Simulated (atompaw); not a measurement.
LDA (PW92) PAW (atompaw) dataset for germanium, scalar-relativistic all-electron reference.

Ge (Z = 32), PAW, made with atompaw 4.2.0.5 (LDA (PW92), scalar-relativistic). Core [Ar] 3d10, reference 4s2 4p2. Waves: 4s (bound): rc 0.75 bohr; 4s channel at 0.2 Ry: rc 2.70 bohr; 4p (bound): rc 2.70 bohr; 4p channel at 0.55 Ry: rc 2.70 bohr; 4d channel at 0.5 Ry: rc 2.40 bohr. Local part: troulliermartins scheme with l = 3 at 0.5 Ry, radius 2.65 bohr. Core correction: smooth core density matched at 2.35 bohr. Augmentation charge: sinc compensation charge, radius 2.40 bohr; PAW radius 2.70 bohr; waves and projectors: modrrkj vanderbiltortho.

(1) Does the generator finish with these settings?

## Answers

(1) No. atompaw 4.2.0.5 stopped with "atompaw: The overlap operator has at least one negative eigenvalue!": the overlap operator built from these waves and projectors is not positive definite. The 4s radius of 0.75 bohr lies inside the outermost node of the all-electron wave at 0.77 bohr.

The atompaw run behind this lasted 7.4 s of wall time on one thread (processor not recorded).
